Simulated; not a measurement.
Consider the formal exchange of groups at a C–C bond: `CCc1ncc[nH]1` + CH₄ → `Cc1ncc[nH]1` + ethane.

Gas-phase electronic energies from the program, PBE0-D4/def2-TZVP geometries. CBS: MP2 limit from def2 TZ/QZ plus the TZ coupled-cluster correction, frozen cores. This one scheme is used for every species. DFT in def2-TZVPP. HSE06 is defined as in plane-wave codes. One conformer a species, not always the lowest.

(1) Is it downhill or uphill in electronic energy at CCSD(T)/CBS, and by how much? (Best estimate.)

(2) What do these levels give: PBE-D4, PBE0-D4, HSE06-D4, BHLYP-D4, CAM-B3LYP-D4, PBE-QIDH, PBE, r2SCANh, BHLYP, LC-ωPBE, MP2/def2-SVP, CCSD/def2-SVP? (Best estimate.)

Largest T1 diagnostic among the species: 0.012.

## Answers

(1) The calculation gave: Uphill: ΔE = +8.7 kJ/mol.

(2) Computed: PBE-D4 6.9, PBE0-D4 6.5, HSE06-D4 6.4, BHLYP-D4 6.9, CAM-B3LYP-D4 7.0, PBE-QIDH 6.5, PBE 3.7, r2SCANh 5.7, BHLYP 3.0, LC-ωPBE 3.7, MP2/def2-SVP 10.2, CCSD/def2-SVP 7.0 kJ/mol.

The D4 term adds +4.8 kJ/mol with B3LYP and +3.0 kJ/mol with PBE0; it sums over pairs of atoms, weighted by their polarisabilities, and B3LYP, whose exchange is more repulsive, gets the larger term. Leaving LDA and LC-ωPBE aside and taking each functional with its dispersion term where it has one, the values, not all of them listed here, spread over 2.5 kJ/mol, from B2PLYP to BLYP-D4.

B3LYP here is the variant with VWN-RPA as its local correlation; programs differ in this.

Wall times of runs on species here (5 to 15 atoms): BLYP-D4/def2-TZVPP single point (4 runs), 0.25 to 13 s each on 2 to 4 threads, plus one NVIDIA H100 GPU for one of the runs; PBE0-D4/def2-TZVP vibrational analysis (4 runs), 1.7 s to 3.7 min each on 2 to 4 threads, plus one NVIDIA H100 GPU for one of the runs. They ran on AMD EPYC 7R13 or Arm Neoverse V1 (where recorded). Some hosts and some GPUs were shared with other jobs. The program was a development build.
